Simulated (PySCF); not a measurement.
Two species compared at the same levels of theory.

First species: CH₁₁PS₂Si₃.
SMILES with atom numbers: `[CH3:1][S:2][SiH2:3][PH:4][SiH2:5][S:6][SiH3:7]` (hydrogens: H8, H9, H10 on C1; H11, H12 on Si3; H13 on P4; H14, H15 on Si5; H16, H17, H18 on Si7)

Structure used (GFN2-xTB), in Å, numbered top down from 1:
```xyz
18
CH11PS2Si3 angstrom
C     -3.0854    0.3023    0.7277
S     -2.4794    1.3035   -0.6656
Si    -1.8147   -0.2384   -1.9987
P     -0.7187   -1.7666   -0.7982
Si     0.8425   -0.4661    0.1162
S      2.6495   -1.6183    0.1052
Si     3.9631   -0.4404    1.3273
H     -4.0448   -0.1339    0.4679
H     -3.1975    0.9705    1.5748
H     -2.3610   -0.4766    0.9564
H     -2.9696   -0.9029   -2.6005
H     -1.0499    0.5077   -2.9887
H      0.0372   -2.2206   -1.8555
H      1.1264    0.8047   -0.5501
H      0.4446   -0.2118    1.5002
H      4.1426    0.8501    0.6762
H      5.1721   -1.2411    1.3626
H      3.3343   -0.2806    2.6311
```

Second species: C9H10.
Structure used (GFN2-xTB), in Å, numbered top down from 1:
```
atom  x, y, z in Å
C1     0.229   -1.646    2.997
C2    -0.415   -1.600    1.990
C3    -1.183   -1.521    0.762
C4    -0.464   -0.698   -0.279
C5    -0.114   -1.203   -1.453
C6    -0.206    0.711    0.105
C7    -0.646    1.844   -0.826
C8     0.767    1.531   -0.634
C9     2.018    1.769   -0.927
H10    0.788   -1.701    3.883
H11   -1.360   -2.532    0.386
H12   -2.151   -1.057    0.986
H13   -0.326   -2.225   -1.721
H14    0.401   -0.613   -2.191
H15   -0.305    0.899    1.169
H16   -1.109    1.568   -1.763
H17   -1.054    2.741   -0.382
H18    2.301    2.556   -1.609
H19    2.819    1.188   -0.499
```

Levels: PBE0/pcSseg-1 for dipole moment, HOMO energy, LUMO energy and HOMO–LUMO gap; GFN2-xTB for rotational constant A and rotational constant C. Geometries: GFN2-xTB. Each structure is a single optimised conformer of the isolated species, non-relativistic unless stated; the electronic structure was computed with PySCF and density fitting.

The conformers computed, where there is a choice (atom-mapped SMILES and torsion angles):
- `[CH3:1][S:2][SiH2:3][PH:4][SiH2:5][S:6][SiH3:7]`: C1–S2–Si3–P4 -43°, S2–Si3–P4–Si5 -57°, Si3–P4–Si5–S6 -141°, P4–Si5–S6–Si7 -170°
- `[CH:1]#[C:2][CH2:3][C:4](=[CH2:5])[C@@H:6]1[CH2:7][C:8]1=[CH2:9]`: C2–C3–C4–C5 120°, C3–C4–C6–C7 -127°

| property | column X | column Y |
| --- | --- | --- |
| dipole moment | 0.68 D | 0.83 D |
| HOMO energy | -7.00 eV | -6.99 eV |
| LUMO energy | 0.04 eV | -0.71 eV |
| HOMO–LUMO gap | 7.04 eV | 6.28 eV |
| rotational constant A | 2.672 GHz | 1.766 GHz |
| rotational constant C | 0.929 GHz | 0.324 GHz |

**Question.** Which column belongs to which species?

**Answer.** Column X is the second species and column Y the first. The first has 18 atoms and 106 electrons, the second 19 and 64.

**Question.** How does each property change from the first species to the second?

**Answer.** dipole moment -0.15 D; HOMO energy -0.01 eV; LUMO energy +0.75 eV; HOMO–LUMO gap +0.76 eV; rotational constant A +0.906 GHz; rotational constant C +0.605 GHz.

On the first: A dipole of 0.83 D is allowed in C1, and pure rotational transitions are dipole-allowed. The dipole equals about 2.8 × 10⁻³⁰ C·m (1 D = 3.33564 × 10⁻³⁰ C·m).

On the second: The dipole matches unit charges of opposite sign 0.14 Å apart (1 e·Å = 4.8032 D). A dipole of 0.68 D is allowed in C1, and pure rotational transitions are dipole-allowed.

Timing: of two timed runs behind this (PBE0/pcSseg-1 NMR shielding; inputs of 18 to 19 atoms), the shorter needed 46 s of wall time and the longer 1.7 min, on one thread of Intel Xeon Platinum 8375C or Intel Xeon at 2.5 GHz. The hosts were shared with other jobs.
